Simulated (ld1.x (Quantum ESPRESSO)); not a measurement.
**erbium: variants of one RRKJ potential**

Base potential:

ld1.x (Quantum ESPRESSO) 7.5 input, shortened:

```
&input
   title='Er', zed=68., rel=1, dft='PBE', iswitch=3,
   config='[Xe] 4f12 5d0 6s2 6p0'
 /
 &inputp
   pseudotype=2, tm=.false., lloc=-2, rcloc=1.40,
   nlcc=.true., new_core_ps=.true., rcore=0.85
 /
4
5S  1  0   2.00   0.00  2.05  2.05  0.0
5P  2  1   6.00   0.00  2.40  2.40  0.0
5D  3  2   0.00   0.00  2.55  2.55  0.0
4F  4  3  12.00   0.00  1.00  1.00  0.0
 &test
   configts(1)='4f12 5s2 5p6 5d0 6s2 6p0'
 /
```

Occupied shells without a wave of their own: 6s. They enter only through the test configuration that unscreens the potential, and ld1.x also counts them in the model core charge.

All-electron outer shells of the reference configuration (PBE, scalar-relativistic, ld1.x):

```csv
shell,level (eV),outermost node (bohr),outermost maximum (bohr)
4p,-314.56,0.27,0.49
4d,-165.35,0.25,0.51
5s,-51.86,0.60,1.11
5p,-26.38,0.65,1.28
6s,-3.83,1.52,3.38
4f,-3.13,–,0.51
6p,-1.13,1.87,4.74
5d,-0.91,0.73,2.10
```

Cutoffs, loose and tight: the cutoffs (Ry, on a coarse ladder) from which the occupation-weighted sum of valence levels, in a spherical-Bessel basis at the reference potential, stays within 10 and 1 mRy of its value at 400 Ry. They do not see the model core or the augmentation charge, which bear on the density cutoff. Test errors are all-electron minus pseudo excitation energies from the reference, over the configurations 4f12 5s2 5p6 5d0 6s1 6p0; 4f12 5s2 5p6 5d0 6s0 6p0; 4f11 5s2 5p6 5d0 6s0 6p0; 4f12 5s2 5p6 5d0 6s0 6p1; 4f12 5s2 5p6 5d1 6s1 6p0; 4f10 5s2 5p6 5d0 6s0 6p0; 4f11 5s2 5p6 5d1 6s2 6p0. A dash means not determined; rows that change the core or the reference have their own tests. The largest error is taken over the tests solved by every variant that gives reliable tests at all: 4f10 5s2 5p6 5d0 6s0 6p0; 4f11 5s2 5p6 5d0 6s0 6p0; 4f11 5s2 5p6 5d1 6s2 6p0; 4f12 5s2 5p6 5d0 6s0 6p0; 4f12 5s2 5p6 5d0 6s0 6p1; 4f12 5s2 5p6 5d0 6s1 6p0.

With those shells counted twice in exchange and correlation these files are broken, and their errors move erratically; no question is asked of them.

```tsv
change	outcome	cutoff, loose	cutoff, tight	bound ghosts	largest test error (meV)
base	generated, misses its reference levels by 0.38 eV	300 Ry	over 300 Ry	none	-4085
local potential all-electron potential smoothed inside 1.06 bohr (lloc = -2)	failed: run_pseudo: Errors in PS-KS equation	–	–	–	–
local potential all-electron potential smoothed inside 1.26 bohr (lloc = -2)	generated, misses its reference levels by 0.67 eV	300 Ry	over 300 Ry	none	-7148
local potential all-electron potential smoothed inside 1.50 bohr (lloc = -2)	generated, misses its reference levels by 0.24 eV	300 Ry	over 300 Ry	none	-2802
local potential all-electron potential smoothed inside 1.68 bohr (lloc = -2)	generated	300 Ry	over 300 Ry	none	no test is counted, since the test run did not reproduce the reference configuration
local potential all-electron potential smoothed inside 2.00 bohr (lloc = -2)	generated, misses its reference levels by 0.69 eV	300 Ry	over 300 Ry	none	-7538
local potential all-electron potential smoothed inside 2.22 bohr (lloc = -2)	generated, misses its reference levels by 0.22 eV	300 Ry	over 300 Ry	none	no test is counted, since the test run did not reproduce the reference configuration
local potential all-electron potential smoothed inside 2.40 bohr (lloc = -2)	generated	300 Ry	over 300 Ry	none	no test is counted, since the test run did not reproduce the reference configuration
local potential all-electron potential smoothed inside 2.70 bohr (lloc = -2)	generated, misses its reference levels by 0.24 eV	300 Ry	over 300 Ry	none	no test is counted, since the test run did not reproduce the reference configuration
local potential all-electron potential smoothed inside 2.94 bohr (lloc = -2)	generated, misses its reference levels by 0.43 eV	300 Ry	over 300 Ry	none	no test is counted, since the test run did not reproduce the reference configuration
```

Reading the sweep of the rcloc (base included, trends over the rows without a ghost): The loose cutoff stays near 300 Ry. The generation fails at 1.06 bohr.

Run times: 10 timed runs behind this (1 unconverged or failed) lasted 0.63 to 3.9 s of wall time each (median 3.2 s), on one thread (processor not recorded).
